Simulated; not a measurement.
**Molecular dynamics of ClH$_{3}$Sn**

The input (input.yaml):

```yaml
crystal:
  periodic: [false, false, false]
  atoms:
    - { symbol: Sn, position_ang: [-0.053514, -0.002924, 0.019024] }
    - { symbol: H, position_ang: [0.138971, 0.12259, 1.72982] }
    - { symbol: Cl, position_ang: [2.158022, 0.003634, -0.7597] }
    - { symbol: H, position_ang: [-0.714861, 1.436365, -0.629247] }
    - { symbol: H, position_ang: [-0.867566, -1.342441, -0.623814] }
basis:
  gaussian: { orbitals: def2-mTZVP }
hamiltonian:
  xc: pbe0
  dispersion: d4
md:
  timestep: 0.5
  n_steps: 166
  ensemble: nvt_langevin
  temperature: 700.0
  initial_velocities: maxwell_boltzmann
  seed: 693148
  friction: 0.01
```

Launched with:

```bash
$ dft run input.yaml --threads 1 --pin off --max-ram 2048MiB --backend cpu --events-out ev --progress --plain --runs-dir out
```

It goes on from the last frame of an earlier run, with new velocities.

Output, in part (step lines, the closing report, with atoms numbered from 0):

```
md step     0: t =     0.00 fs  T =   560.0 K  F+E_penalty+E_count = -18399.65851209 eV  E_kin = 0.361928 eV  (22 SCF iters)
[... lines left out ...]
Total energy: -18399.55098253 eV, -676.1710269443 hartree
Atom 0 at    -0.057908     0.029535     0.062858 Å, force     0.965228    -0.142216    -0.068027 eV/Å
Atom 1 at     0.554365     0.403463     1.673634 Å, force    -0.380245    -0.254907    -0.728105 eV/Å
Atom 2 at     1.983772    -0.281579    -1.244040 Å, force    -0.878355     0.223123     0.521628 eV/Å
Atom 3 at    -1.024034     1.235426    -0.643192 Å, force     0.155190     0.291988    -0.016123 eV/Å
Atom 4 at    -0.921950    -1.409893    -0.242528 Å, force     0.138182    -0.117988     0.290627 eV/Å
Dipole moment:    -0.539913     0.091558     0.385774 e Å
```

The steps, from the saved trajectory:

```tsv
time (fs)	T (K)	potential energy less start (eV)
0	560	0.000
2.5	399	0.063
5	350	0.127
7.5	405	0.112
10	380	0.084
12.5	325	0.171
15	351	0.230
17.5	461	0.189
20	398	0.215
22.5	477	0.190
25	485	0.160
27.5	543	0.141
30	446	0.155
32.5	489	0.140
35	467	0.141
37.5	367	0.174
40	466	0.119
42.5	524	0.116
45	460	0.137
47.5	512	0.125
50	683	0.024
52.5	534	0.063
55	368	0.210
57.5	411	0.143
60	510	0.109
62.5	444	0.189
65	432	0.196
67.5	527	0.061
70	467	0.096
72.5	251	0.199
75	424	0.113
77.5	396	0.146
80	240	0.208
82.5	320	0.122
```

The run went to its last step. The mean temperature of the second half is 37 % below the set value. A run of 0.083 ps of so small a system gives no equilibrium averages.

The same pairs are bonded in the first frame and the last. Pairs count as bonded within 1.25 times the sum of covalent radii (0.12 Å more for H–H).

Last frame:

```xyz
5
Properties=species:S:1:pos:R:3
Sn -0.058 0.029 0.063
H 0.554 0.404 1.674
Cl 1.984 -0.282 -1.244
H -1.024 1.235 -0.643
H -0.922 -1.410 -0.242
```

Run time: 6.4 min on 1 thread of Arm Neoverse V2 (shared host), peak memory 0.13 GiB.
